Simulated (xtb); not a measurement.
xtb input (GFN2-xTB):

```bash
xtb mol.xyz --gfn 2 --ohess tight --chrg 0 --uhf 1
```
mol.xyz:
```
17

C      2.70171922     0.14494851     0.08275988
C      1.34841517    -0.37590033     0.51788705
C      0.18502121     0.26928276    -0.11835373
C     -1.15031939    -0.25413594     0.39030882
C     -2.30542559     0.37779003    -0.33298360
O     -3.52443057    -0.16770384     0.21967427
H      2.80522721     0.02855416    -1.04737830
H      3.50003105    -0.32285783     0.54706554
H      2.79967581     1.21291656     0.32050482
H      1.33280338    -0.28029994     1.60565608
H      1.35949153    -1.47095082     0.33521490
H      0.26068200     0.17136644    -1.21160588
H      0.25836183     1.37912544     0.08657088
H     -1.16216419    -1.38837828     0.19107927
H     -2.28137700     0.28061635    -1.34493639
H     -2.29941861     1.51592708    -0.05256150
H     -3.58235171    -1.09622686    -0.01647738
```

End of the output:

```
optimized geometry written to: xtbopt.xyz

           -------------------------------------------------
          | TOTAL ENERGY              -20.295160543723 Eh   |
          | TOTAL ENTHALPY            -20.138172505957 Eh   |
          | TOTAL FREE ENERGY         -20.180565069164 Eh   |
          | GRADIENT NORM               0.000424923583 Eh/α |
          | HOMO-LUMO GAP               9.621237165359 eV   |
           -------------------------------------------------

------------------------------------------------------------------------
------------------------------------------------------------------------
 total:
 SCF:
 ANC optimizer:
 analytical hessian:
```
